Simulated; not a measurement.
Calculation: frozen-core CCSD(T)/cc-pVQZ // B3LYP-D3(BJ)/def2-TZVP run with an electronic-structure code. The geometry is that of the parent before the electron was removed.

Input:
```yaml
crystal:
  periodic: [false, false, false]
  atoms:
    - { symbol: N, position_ang: [1.406955, 0.690252, 0.066104] }
    - { symbol: C, position_ang: [0.227562, 0.299873, -0.070444] }
    - { symbol: C, position_ang: [-0.955049, -0.441314, -0.056607] }
    - { symbol: N, position_ang: [-1.031456, 0.732429, -0.582241] }
    - { symbol: H, position_ang: [1.986046, -0.013747, 0.519204] }
    - { symbol: H, position_ang: [-1.634058, -1.267493, 0.123983] }
basis:
  gaussian: { orbitals: cc-pVQZ }
correlation:
  method: ccsd_t
total_charge: 1
magnetization:
  spin_polarized: true
  initial_magnetization: 1
```

Output:

```
WARN dft: RAYON_NUM_THREADS=2 ignored (pool sized by the plan → 2); use --threads N
Functional definition: HF
1671 factors; integrals over basis functions are off by at most 6.9e-4 eV
mean field evaluation 1: about -5041.5825 eV, gradient 2.8e1 eV
mean field evaluation 2: about -5041.5839 eV, gradient 2.8e1 eV
mean field evaluation 4: about -5045.2780 eV, gradient 4.1e0 eV
mean field evaluation 8: about -5045.7053 eV, gradient 1.6e0 eV
mean field evaluation 16: about -5045.9847 eV, gradient 1.3e-2 eV
mean field evaluation 32: about -5045.9800 eV, gradient 3.1e-1 eV
mean field evaluation 64: about -5045.9709 eV, gradient 3.0e-1 eV
mean field evaluation 96: about -5045.9535 eV, gradient 1.2e0 eV
mean field evaluation 128: about -5045.8064 eV, gradient 2.6e-2 eV
mean field evaluation 160: about -5045.8061 eV, gradient 1.3e-1 eV
mean field -5045.98474069 eV, -185.4365189290 hartree, gradient 1.9e-6 eV, S^2 0.810003; 8 other end points of the search recorded, 0 dependent functions left out
determinant -5045.98474069 eV, -185.4365189290 hartree, with singles and doubles -5065.41081583 eV, -186.1504140230 hartree
determinant -5045.80646055 eV, -185.4299672549 hartree, with singles and doubles -5064.66846555 eV, -186.1231331534 hartree
4 core orbitals not correlated
reference -5045.98474069 eV, -185.4365189290 hartree; 10, 9 occupied and 266, 267 virtual orbitals, 1671 factors
second order -18.59689856 eV of doubles, -0.00000000 eV of singles
cycle   1  -18.99674120 eV  change    -2.0e0 eV  update   2.9e-2
cycle   2  -19.07894367 eV  change   -8.2e-2 eV  update   1.2e-2
cycle   3  -19.07238731 eV  change    6.6e-3 eV  update   7.1e-3
cycle   4  -19.08728942 eV  change   -1.5e-2 eV  update   5.6e-3
cycle   5  -19.10316047 eV  change   -1.6e-2 eV  update   2.9e-3
cycle   6  -19.10868188 eV  change   -5.5e-3 eV  update   1.3e-3
cycle   7  -19.10981898 eV  change   -1.1e-3 eV  update   4.0e-4
cycle   8  -19.11051048 eV  change   -6.9e-4 eV  update   1.9e-4
cycle   9  -19.11045093 eV  change    6.0e-5 eV  update   8.1e-5
cycle  10  -19.11046090 eV  change   -1.0e-5 eV  update   3.7e-5
cycle  11  -19.11048512 eV  change   -2.4e-5 eV  update   1.9e-5
cycle  12  -19.11046867 eV  change    1.6e-5 eV  update   1.0e-5
perturbative correction -1.12566022 eV, -0.0413672501 hartree
Total energy: -5066.22086958 eV, -186.1801829493 hartree
```

Cost: roughly 40 core-minutes.
